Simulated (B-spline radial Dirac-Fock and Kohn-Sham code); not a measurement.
Calculated with a radial B-spline solver, using multi-electron Dirac-Fock with separately optimised hole states, Breit and Lamb-shift corrections added in first order. Free atoms and ions in their tabulated ground configurations, energies from the vacuum level.

Question: Order these levels by binding energy, lowest first.
A. Se²⁺ 2p3/2
B. Hs⁴⁺ 4f7/2
C. Rh⁺ 3s
D. Cu 2p1/2
E. Er⁷⁺ 3d5/2
F. Th⁶⁺ 4s

Answer: C (647.6 eV), B (887.9 eV), D (958.9 eV), F (1410.8 eV), A (1468.5 eV), E (1531.0 eV).

Question: Order these levels by binding energy, lowest first.
A. Tm⁺ 4p1/2
B. Br⁺ 3p1/2
C. Se⁴⁺ 3p3/2
D. Db 5p1/2
E. Md⁵⁺ 5d5/2
F. Cs⁺ 4p1/2

Answer: F (196.7 eV), B (213.5 eV), E (221.0 eV), C (227.0 eV), A (392.6 eV), D (483.6 eV).

Question: Order these levels by binding energy, lowest first.
A. Pb⁴⁺ 3s
B. U⁵⁺ 3d5/2
C. Bk⁵⁺ 3d5/2
D. Np³⁺ 3d5/2
E. U⁶⁺ 3p3/2
F. La³⁺ 2s

Answer: B (3621.1 eV), D (3697.7 eV), A (3908.7 eV), C (4205.2 eV), E (4398.0 eV), F (6310.4 eV).

Question: Order these levels by binding energy, lowest first.
A. Fe⁺ 3p1/2
B. W⁷⁺ 5p1/2
C. Mn⁷⁺ 3p1/2
D. Er⁵⁺ 5s
E. Cr⁺ 3s
F. Xe⁴⁺ 4d5/2

Answer: A (80.12 eV), E (94.37 eV), F (115.3 eV), D (125.3 eV), B (153.2 eV), C (195.8 eV).

Question: Order these levels by binding energy, lowest first.
A. Mn⁵⁺ 2s
B. Dy⁷⁺ 4s
C. Au⁵⁺ 4d5/2
D. Ir⁷⁺ 4s
E. Pd³⁺ 3p3/2
F. Hg⁶⁺ 4p3/2

Answer: C (419.9 eV), B (530.9 eV), E (586.5 eV), F (681.3 eV), D (814.3 eV), A (879.7 eV).
